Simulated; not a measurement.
Eu IX, 55 electrons, occupied as [Kr] 4d10 4f5 5s2 5p2. Calculated with a radial shooting solver on a logarithmic mesh with Libxc functionals: scalar-relativistic Kohn-Sham, SCAN, spin-unpolarised, spherical densities, finite nucleus; meta-GGA in the generalised Kohn-Sham scheme; Fermi nuclear charge, rms radius 5.1115 fm.

Local quantities along the radius. ELF = 1/(1 + alpha^2) is the electron localisation function; alpha = (tau - tau_W)/tau_unif compares the Pauli kinetic energy density with that of the uniform gas. tau is taken from the large components.

r (bohr)    ELF    alpha
0.001063  0.999  0.02394
0.001227  0.999  0.02426
0.001417  0.999  0.02475
0.001637  0.999  0.02545
0.001905  0.999  0.02646
0.0022    0.999  0.02773
0.002541  0.999  0.02937
0.002935  0.999  0.03148
0.003389  0.999  0.03420
0.003914  0.999  0.03772
0.004521  0.998  0.04229
0.005221  0.998  0.04833
0.006029  0.997  0.05641
0.006963  0.995  0.06742
0.008106  0.993  0.08377
0.009362  0.989   0.1061
0.01081   0.981   0.1387
0.01249   0.966   0.1876
0.01442   0.936   0.2625
0.01665   0.875   0.3781
0.01923   0.765   0.5540
0.02221   0.607   0.8047
0.02565   0.447    1.113
0.02963   0.347    1.370
0.03421   0.328    1.433
0.03983   0.392    1.245
0.046     0.515   0.9699
0.05312   0.646   0.7398
0.06135   0.728   0.6119
0.07085   0.744   0.5868
0.08183   0.687   0.6752
0.0945    0.547   0.9093
0.1091    0.394    1.239
0.126     0.338    1.401
0.1456    0.414    1.189
0.1695    0.590   0.8338
0.1957    0.716   0.6293
0.226     0.746   0.5839
0.261     0.652   0.7303
0.3015    0.398    1.229
0.3482    0.221    1.875
0.4021    0.293    1.552
0.4643    0.547   0.9096
0.5363    0.713   0.6340
0.6193    0.725   0.6152
0.7153    0.634   0.7603
0.8327    0.448    1.110
0.9616    0.319    1.460
1.111     0.295    1.544
1.283     0.362    1.328
1.481     0.423    1.169
1.711     0.403    1.216
1.976     0.270    1.645
2.282     0.104    2.936
2.635     0.022    6.740
3.043     0.003    19.96
3.543     0.000    84.19
4.091     0.000    447.7

On this mesh the ELF has minima near r = 0.034, 0.13, 0.35, 1.1 bohr, which separate the shells, and maxima near 0.071 (0.74), 0.23 (0.75), 0.62 (0.73), 1.5 (0.42).

The calculation behind this needed 0.12 s (wall time) on one thread of Arm Neoverse V2. The host was shared with other jobs.
